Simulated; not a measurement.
Reactions of C2H8O2Si, SMILES `C[SiH2]OCO`.

Program: an electronic-structure code. Geometries: PBE0-D4/def2-TZVP. ΔE: electronic, gas phase. CBS: MP2 limit from def2 TZ/QZ plus the TZ coupled-cluster correction, frozen cores. This one scheme is used for every species. DFT in def2-TZVPP. Elements past krypton have def2 core potentials. For Ga, Ge, Sb, Se outer-core shells are correlated without core-valence functions, which leaves a few kJ/mol of doubt a bond. Scalar relativity is left out up to krypton. One conformer a species, not always the lowest.

| reaction | ωB97X-V (kJ/mol) | MP2/CBS(def2) (kJ/mol) | CCSD(T)/CBS(def2) (kJ/mol) |
| --- | --- | --- | --- |
| `C[SiH2]OCO` + `BO` → `BO[SiH2]C` + `OCO` | 2 | 1 | 0 |
| `C[SiH2]OCO` + NH₃ → `C[SiH2]N` + `OCO` | 45 | 46 | 45 |
| `C[SiH2]OCO` + `SC1=CC1` → `OCO[SiH2]S` + `CC1=CC1` | -72 | -72 | -72 |
| `C[SiH2]OCO` + `[SH][GaH2]` → `C[SiH2][S][GaH2]` + `OCO` | 27 | 19 | 23 |
| `C[SiH2]OCO` + `[CH3][GeH2][O]C=O` → `C[SiH2][O][GeH2][CH3]` + `O=COCO` | -8 | -10 | -10 |
| `C[SiH2]OCO` + `CCCC` → `CCC(C)CO` + `C[SiH2]O` | -13 | -26 | -21 |
| `C[SiH2]OCO` + `[CH3][Al]([OH])[SiH3]` → `OCO[SiH3]` + `C[SiH2][Al]([CH3])[OH]` | 25 | 23 | 24 |
| `C[SiH2]OCO` + `[SH][SbH2]` → `C[SiH2][S][SbH2]` + `OCO` | 26 | 16 | 21 |
| `C[SiH2]OCO` + H₂Se → `OC[SeH]` + `C[SiH2]O` | 1 | -15 | -8 |
| `C[SiH2]OCO` + `FC[SiH](F)Cl` → `OCO[SiH2]F` + `C[SiH](Cl)CF` | -14 | -17 | -15 |

Largest T1 diagnostic: 0.015, for `O=COCO`.

Wall times of runs on species here: PBE0-D4/def2-TZVP vibrational analysis (18 runs), 4.5 s to 4.7 min each. They ran on 2 to 4 threads of various AMD EPYC, Arm Neoverse and Intel Xeon processors (where recorded), plus one NVIDIA H100 GPU for one of the runs. Some shared hosts and GPUs; development build.
